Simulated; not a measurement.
Program: an electronic-structure code.

input.yaml

```yaml
crystal:
  lattice:
    - [7.741753, 0.0, 0.0]
    - [0.0, 7.741753, 0.0]
    - [0.0, 0.0, 7.741753]
  atoms:
    - { symbol: O, position: [0.93544968, 0.3003541, 0.8174388] }
    - { symbol: C, position: [1.08018067, 0.26458178, 0.79989145] }
    - { symbol: O, position: [0.33080053, 0.86529049, 0.90217199] }
    - { symbol: C, position: [0.46900379, 0.90637183, 0.87703014] }
    - { symbol: O, position: [0.83288838, 0.61447536, 0.5358064] }
    - { symbol: C, position: [0.96744362, 0.60143161, 0.58979364] }
    - { symbol: O, position: [0.61541633, 0.57107394, 0.08832569] }
    - { symbol: C, position: [0.58600502, 0.70141114, 0.15737225] }
    - { symbol: O, position: [0.16565983, 0.92732258, 0.58919554] }
    - { symbol: C, position: [0.19733123, 0.9163346, 0.45074157] }
    - { symbol: O, position: [0.85824066, 0.16005149, 0.16845579] }
    - { symbol: C, position: [0.72581868, 0.10646752, 0.13588498] }
    - { symbol: O, position: [0.59073419, 1.10003966, 0.51308444] }
    - { symbol: C, position: [0.63528695, 0.96147492, 0.51846482] }
    - { symbol: O, position: [0.38061037, 0.53890973, 0.6543705] }
    - { symbol: C, position: [0.36703637, 0.51722975, 0.51248481] }
    - { symbol: O, position: [0.22400671, 0.26545037, 0.15591252] }
    - { symbol: C, position: [0.267446, 0.22660543, 0.29355927] }
    - { symbol: O, position: [1.11880584, 0.67606426, 0.13429086] }
    - { symbol: C, position: [1.00306655, 0.74394139, 0.07344623] }
basis:
  ecutwfc: 420.0
kpoints:
  mp_grid: { grid: [1, 1, 1] }
hamiltonian:
  xc: pbe
  dispersion: d3bj
scf:
  occupations: { method: fermi_dirac, width: 0.05 }
  lower_state_search: "off"
  max_iter: 78
md:
  timestep: 1
  n_steps: 25
  ensemble: nvt_langevin
  initial_velocities: zero
  seed: 440354
```

Launched with:

```bash
$ dft run input.yaml --threads 1 --pin off --max-ram 3072MiB --backend cpu --events-out ev --progress --plain --runs-dir out
```

Q: Does this input run?

A: The input was rejected before any iteration.

```
Error: invalid value for `md.temperature`: is required — the nvt_* ensembles, npt_langevin and the maxwell_boltzmann velocity draw need a target temperature in K
```

Run time: the PBE-D3(BJ) dynamics run behind this (20 atoms in its input) lasted 0.04 s of wall time on one thread of Intel Xeon at 2.7 GHz. The host was shared, and the program was a development build.
